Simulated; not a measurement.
H₃Al, charge -1, doublet, at a GFN2-xTB geometry (such geometries of metal compounds can be far from the true shape) (a state made from the parent by changing its charge; the spin is typed, not shown lowest) (a gas-phase anion, which may not be bound at this level), with bond 2-1 at 1.5 times its length.

The input:
Input:
```yaml
crystal:
  periodic: [false, false, false]
  atoms:
    - {symbol: Al, position_ang: [-0.12972065, -0.01446946, 0.05836432]}
    - {symbol: H, position_ang: [1.85186070, -0.55710787, 1.52595074]}
    - {symbol: H, position_ang: [0.28965596, 1.51791039, -0.49772732]}
    - {symbol: H, position_ang: [0.20537886, -0.95357897, -1.29776411]}
basis:
  gaussian:
    orbitals: 6-31G
hamiltonian:
  xc: hf
total_charge: -1
magnetization: {spin_polarized: true, initial_magnetization: 1}
scf: {lower_state_search: off}
```

Question: Estimate the <S^2> that HF/6-31G run with an electronic-structure code returns for this input.

Answer: 0.752

Question: Estimate the total energy that HF/6-31G returns for this input.

Answer: -243.5255 Eh

Question: Give the number of basis functions at the level HF/6-31G.

Answer: 19

A gas-phase anion may not be bound at this level; its values then depend on the basis.
